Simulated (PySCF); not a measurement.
A side-by-side comparison of computed properties.

First species: C5H14OSi2.
SMILES with atom numbers: `[CH3:1]/[CH:2]=[CH:3]\[CH2:4][SiH2:5][CH2:6][O:7][SiH3:8]` (hydrogens: H9, H10, H11 on C1; H12 on C2; H13 on C3; H14, H15 on C4; H16, H17 on Si5; H18, H19 on C6; H20, H21, H22 on Si8)

Second species: C5H14OSi2.
InChI=1S/C5H14OSi2/c1-4-5-8(2,3)6-7/h4H,1,5H2,2-3,7H3

Levels: PBE0/pcSseg-1 for dipole moment, HOMO energy, LUMO energy and HOMO–LUMO gap; GFN2-xTB for rotational constant A and rotational constant C. Geometries: GFN2-xTB. Each structure is a single optimised conformer of the isolated species, non-relativistic unless stated; the electronic structure was computed with PySCF and density fitting.

The conformers computed, where there is a choice (atom-mapped SMILES and torsion angles):
- `[CH3:1]/[CH:2]=[CH:3]\[CH2:4][SiH2:5][CH2:6][O:7][SiH3:8]`: C2–C3–C4–Si5 96°, C3–C4–Si5–C6 -58°, C4–Si5–C6–O7 180°, Si5–C6–O7–Si8 180°
- `[CH2:1]=[CH:2][CH2:3][Si:4]([CH3:5])([CH3:6])[O:7][SiH3:8]`: C1–C2–C3–Si4 -107°, C2–C3–Si4–C5 -75°, C3–Si4–O7–Si8 -18°

Values for the first species:

| Quantity | Value |
| --- | --- |
| Dipole moment | 1.47 D |
| HOMO energy | -6.81 eV |
| LUMO energy | 0.26 eV |
| HOMO–LUMO gap | 7.07 eV |
| Rotational constant A | 2.221 GHz |
| Rotational constant C | 0.507 GHz |

(1) Estimate the same properties for the second species, and the change in each.

Answers

(1) 
```json
{"property": "dipole moment", "first": "1.47 D", "second": "0.67 D", "second less first": "-0.80 D"}
{"property": "HOMO energy", "first": "-6.81 eV", "second": "-6.97 eV", "second less first": "-0.16 eV"}
{"property": "LUMO energy", "first": "0.26 eV", "second": "0.34 eV", "second less first": "+0.08 eV"}
{"property": "HOMO–LUMO gap", "first": "7.07 eV", "second": "7.31 eV", "second less first": "+0.24 eV"}
{"property": "rotational constant A", "first": "2.221 GHz", "second": "1.414 GHz", "second less first": "-0.807 GHz"}
{"property": "rotational constant C", "first": "0.507 GHz", "second": "0.829 GHz", "second less first": "+0.322 GHz"}
```

On the first: The dipole equals about 4.9 × 10⁻³⁰ C·m (1 D = 3.33564 × 10⁻³⁰ C·m).

On the second: The dipole equals about 2.2 × 10⁻³⁰ C·m (1 D = 3.33564 × 10⁻³⁰ C·m).

Run times: of two timed runs behind this (PBE0/pcSseg-1 NMR shielding; inputs of 22 atoms), the shorter took 55 s of wall time and the longer 83 s, on one thread of Arm Neoverse N1 or Arm Neoverse V2. The hosts were shared with other jobs, which can slow a run.
